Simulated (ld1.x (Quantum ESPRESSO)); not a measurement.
Transferability test, TM potential for Hf

- Element: Hf
- Generator: ld1.x (Quantum ESPRESSO) 7.5
- Type: norm-conserving Troullier–Martins (Kleinman–Bylander form)
- Functional: BP86
- Relativity: scalar-relativistic
- Frozen core: [Kr] 4d10 4f14
- Valence charge: 12
- Reference configuration: 5s2 5p6 5d2 6s1 6p0 (charge +1)
- Partial waves: 5s (bound): rc 1.90 bohr; 5p (bound): rc 1.30 bohr; 5d (bound): rc 2.65 bohr
- Local potential: the d channel
- Core correction: none

Occupied shells without a wave of their own: 6s. They enter only through the test configuration that unscreens the potential.

Energies are relative to the spin-unpolarised reference configuration 5s2 5p6 5d2 6s1 6p0; without spin polarisation the order of configurations can differ from experiment.

```csv
valence configuration,charge,ΔE all-electron (eV),error AE − PS (meV)
5s2 5p6 5d2 6s2 6p0,0,-8.152,-654
5s2 5p6 5d2 6s0 6p0,+2,14.358,+995
5s2 5p6 5d1 6s0 6p0,+3,36.232,+1316
5s2 5p6 5d2 6s0 6p2,0,-0.201,+802
5s2 5p6 5d0 6s0 6p0,+4,69.081,+1676
5s2 5p6 5d1 6s2 6p0,+1,-1.503,-907
5s2 5p6 5d2 6s1.5 6p0,+0.5,-4.818,-363
```

ld1.x printed “convergence not achieved” for 7 of the counted tests; their residual had stalled under 1e-8, short of the target of 1e-14. The 6s level has no wave, so the channel is fitted at the deeper level alone: the likely source of the large errors.

The potential misses its own reference levels by up to 0.8 eV.

Cost: the calculation behind this needed 6 s of wall time on one thread (processor not recorded).
